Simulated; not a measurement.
Reaction (substitution at a C–C bond): `BNC(C)O` + `[F][Ge][SH]` → `C[S][Ge][F]` + `BNCO`

Gas-phase electronic energies from the program, PBE0-D4/def2-TZVP geometries. CBS: MP2 limit from def2 TZ/QZ plus the TZ coupled-cluster correction, frozen cores. For Ge outer-core shells are correlated without core-valence functions, which leaves a few kJ/mol of doubt a bond. Scalar relativity is left out up to krypton. Each species was taken in one conformer, which may not be the lowest.

`BNC(C)O`:

```xyz
13

B    -1.055   -1.658   -0.630
N    -0.658   -0.608    0.183
C     0.164    0.515   -0.199
C     1.366    0.676    0.701
O    -0.562    1.721   -0.126
H    -1.745   -2.521   -0.173
H    -0.694   -1.666   -1.773
H    -0.953   -0.569    1.150
H     0.486    0.319   -1.230
H     1.956    1.537    0.388
H     1.041    0.841    1.732
H     1.989   -0.219    0.665
H    -1.337    1.632   -0.688
```

`[F][Ge][SH]`:

Z-matrix (Å, degrees):
```
Ge
F 1 1.757
S 1 2.235 2 95.2
H 3 1.345 1 92.2 2 -180.0
```

`C[S][Ge][F]`:

Z-matrix (Å, degrees):
```
C
S 1 1.812
H 1 1.089 2 108.4
H 1 1.089 2 108.4 3 118.7
H 1 1.088 2 110.6 3 -120.7
Ge 2 2.225 1 106.6 3 120.8
F 6 1.769 2 98.8 1 -0.0
```

`BNCO`:

```xyz
10

B    -0.175    0.652   -1.419
N    -0.572   -0.047   -0.290
C     0.293   -0.686    0.665
O     0.210   -0.110    1.941
H     0.997    0.743   -1.653
H    -1.007    1.145   -2.122
H    -1.552   -0.128   -0.058
H     1.310   -0.645    0.260
H     0.010   -1.732    0.805
H     0.485    0.809    1.870
```

```
      species  CCSD(T)/CBS(def2) energy (Eh)
    `BNC(C)O`                     -235.62451
`[F][Ge][SH]`                    -2574.33845
`C[S][Ge][F]`                    -2613.59497
       `BNCO`                     -196.35612
```

(1) Work out ΔE.

Largest T1 diagnostic among the species: 0.015.

Answers

(1) ΔE = (-2613.59497) + (-196.35612) − (-235.62451) − (-2574.33845) = 0.01187 Eh = +31.2 kJ/mol.

From PBE to PBE0 (25 % exact exchange), in def2-TZVPP and without D4, ΔE moves by +4.0 kJ/mol.

Wall-clock times of runs on species here (4 to 13 atoms): PBE0-D4/def2-TZVPP single point (4 runs), 0.95 to 2.9 s each; PBE0-D4/def2-TZVP relaxation (4 runs), 9 to 27 s each; PBE0-D4/def2-TZVP vibrational analysis (3 runs), 18 s to 1.9 min each; CCSD(T)/def2-TZVPP single point (4 runs), 9 s to 2.5 min each. They ran on 2 to 4 threads of various Arm Neoverse and Intel Xeon processors. The hosts were shared, and the program was a development build.
